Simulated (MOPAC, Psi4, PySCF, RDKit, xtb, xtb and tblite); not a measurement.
Two geometries of SMILES CC(C)([SiH2][SiH2]C(O)=O)C, relaxed at GFN2-xTB with one dihedral held; other torsions can differ between them too.

Structure A

```
23

C      2.2720     1.3617    -0.0551
C      1.1583     0.3182     0.0417
C      1.6061    -0.8005     0.9825
C      0.9095    -0.2728    -1.3465
Si    -0.4520     1.1375     0.7120
Si    -2.1510    -0.4030     1.0610
C     -2.6910    -1.1152    -0.6295
O     -2.2361    -2.0889    -1.1781
O     -3.6350    -0.3566    -1.2048
H      2.4890     1.7887     0.9217
H      1.9887     2.1713    -0.7244
H      3.1864     0.9093    -0.4388
H      0.8565    -1.5883     1.0337
H      2.5364    -1.2447     0.6283
H      1.7760    -0.4197     1.9881
H      0.5865     0.4974    -2.0452
H      0.1483    -1.0500    -1.3150
H      1.8241    -0.7182    -1.7385
H     -0.8267     2.2049    -0.2324
H     -0.1147     1.8149     1.9756
H     -3.3789     0.1699     1.6186
H     -1.8009    -1.5769     1.8687
H     -3.8851    -0.7090    -2.0770
```

Structure B

```
23

C      2.2732     1.3205     0.1590
C      1.1369     0.2983     0.1292
C      1.5452    -0.9238     0.9520
C      0.8989    -0.1369    -1.3171
Si    -0.4701     1.0743     0.8589
Si    -2.2044    -0.4622     0.9229
C     -2.5940    -0.9977    -0.8731
O     -2.5413    -2.1064    -1.3422
O     -2.9436     0.0681    -1.6124
H      2.4778     1.6412     1.1782
H      2.0199     2.1998    -0.4295
H      3.1866     0.8896    -0.2513
H      0.7723    -1.6904     0.9210
H      2.4648    -1.3578     0.5589
H      1.7184    -0.6520     1.9916
H      0.5888     0.7064    -1.9319
H      0.1296    -0.9059    -1.3743
H      1.8124    -0.5486    -1.7467
H     -0.7815     2.2704     0.0592
H     -0.1528     1.5599     2.2125
H     -3.4682     0.1131     1.3964
H     -1.9927    -1.7121     1.6594
H     -3.1495    -0.1910    -2.5276
```

Q: Which is lower in energy at the level B3LYP-D3(BJ)/def2-SVP // GFN2-xTB (Psi4), and by how much?

A: A is lower, by 1.34 kJ/mol (dihedral Si5–Si6–C7–O8: 90° in A, 120° in B).

E(B) − E(A) in kJ/mol at the other levels, on the same two geometries: GFN2-xTB (xtb and tblite) 0.43; MMFF94 // GFN2-xTB (RDKit) 5.54; B3LYP/def2-SVP // GFN2-xTB (Psi4) 2.42; PBE/def2-SVP // GFN2-xTB (Psi4) 2.26; PBE-D3(BJ)/def2-SVP // GFN2-xTB (Psi4) 1.61; UFF // GFN2-xTB (RDKit) 4.98; PM6, restricted, heats of formation // GFN2-xTB (MOPAC) 1.18; PM3, restricted, heats of formation // GFN2-xTB (MOPAC) 2.20; GFN1-xTB // GFN2-xTB (xtb) 0.74; restricted B3LYP/6-31G*, spherical d, density fitting // GFN2-xTB (PySCF) 2.18.
